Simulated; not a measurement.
Species: the bohrium ion Bh10+. Configuration: [Rn] 5f11 (the NIST ground configuration).

Calculated with a radial shooting solver on a logarithmic mesh with Libxc functionals: scalar-relativistic Kohn-Sham, SCAN, spin-polarised, spherical densities, finite nucleus; open shells are filled with parallel spins first (spin-orbit coupling, left out, can overturn this in heavy ions); meta-GGA in the generalised Kohn-Sham scheme; Fermi nuclear charge, rms radius 5.97 fm (estimated from 0.836 A^(1/3) + 0.57 fm).

Energy parts (eV):
total: -1128143.05
kinetic: 1439235.55
electron-nucleus: -2942104.53
Hartree: 391589.15
exchange-correlation: -16863.22

Orbitals (lengths in bohr, moments of r in powers of bohr; r(max) is where P^2 peaks; r(90%) holds 90 % of the orbital's charge):
| orbital | occ. | eigenvalue (eV) | r(max) | <r^2> | r(90%) |
|---|---|---|---|---|---|
| 1s down | 1 | -170198.2 | 0.005937 | 0.0001649 | 0.0202 |
| 1s up | 1 | -170198.2 | 0.005937 | 0.0001649 | 0.0202 |
| 2s up | 1 | -34063.45 | 0.03745 | 0.002410 | 0.0707 |
| 2s down | 1 | -34063.40 | 0.03745 | 0.002410 | 0.0707 |
| 2p up | 3 | -26432.45 | 0.03388 | 0.002397 | 0.0725 |
| 2p down | 3 | -26432.39 | 0.03388 | 0.002396 | 0.0725 |
| 3s up | 1 | -9149.804 | 0.1076 | 0.01557 | 0.172 |
| 3s down | 1 | -9149.244 | 0.1076 | 0.01557 | 0.172 |
| 3p up | 3 | -7093.520 | 0.1146 | 0.01807 | 0.187 |
| 3p down | 3 | -7092.832 | 0.1146 | 0.01807 | 0.187 |
| 3d up | 5 | -5716.025 | 0.09473 | 0.01534 | 0.177 |
| 3d down | 5 | -5715.364 | 0.09472 | 0.01534 | 0.177 |
| 4s up | 1 | -2670.712 | 0.2385 | 0.06986 | 0.355 |
| 4s down | 1 | -2670.227 | 0.2385 | 0.06987 | 0.355 |
| 4p up | 3 | -2002.355 | 0.2628 | 0.08606 | 0.397 |
| 4p down | 3 | -2001.949 | 0.2628 | 0.08605 | 0.397 |
| 4d up | 5 | -1475.061 | 0.2654 | 0.09293 | 0.419 |
| 4d down | 5 | -1474.551 | 0.2654 | 0.09289 | 0.419 |
| 4f up | 7 | -968.5669 | 0.2251 | 0.08538 | 0.414 |
| 4f down | 7 | -967.7378 | 0.2252 | 0.08534 | 0.414 |
| 5s up | 1 | -781.5927 | 0.4790 | 0.2753 | 0.697 |
| 5s down | 1 | -778.6622 | 0.4785 | 0.2744 | 0.696 |
| 5p up | 3 | -562.5370 | 0.5426 | 0.3592 | 0.800 |
| 5p down | 3 | -558.8564 | 0.5417 | 0.3586 | 0.800 |
| 5d up | 5 | -372.9936 | 0.5969 | 0.4617 | 0.919 |
| 5d down | 5 | -369.3264 | 0.5959 | 0.4629 | 0.921 |
| 6s up | 1 | -248.7015 | 0.9556 | 1.122 | 1.41 |
| 6s down | 1 | -247.8837 | 0.9570 | 1.131 | 1.41 |
| 5f up | 7 | -196.3946 | 0.6698 | 0.6883 | 1.16 |
| 5f down | 4 | -193.3516 | 0.6713 | 0.6958 | 1.17 |
| 6p up | 3 | -187.0882 | 1.127 | 1.582 | 1.67 |
| 6p down | 3 | -186.7222 | 1.130 | 1.584 | 1.67 |

The highest occupied level is 6p down at -186.72 eV. The electron density at the nucleus is 2.566e+07 e/bohr^3 (large components only). The spin density at the nucleus is -4.3 e/bohr^3 (1s 0.4, 2s -10.1, 3s -38.1, 4s 43.0, 5s -197.0, 6s 197.5). For comparison, the ionisation energy in NIST's Atomic Spectra Database is 198 eV (theoretical). In exact Kohn-Sham theory the highest level is minus the ionisation energy, but local and semilocal functionals leave it too shallow, through self-interaction and a potential that decays too fast; potentials with the right tail come closer. The density falls to 0.001 e/bohr^3 at r = 2.48 bohr.

The calculation behind this took 0.32 s of wall time on one thread (processor not recorded).
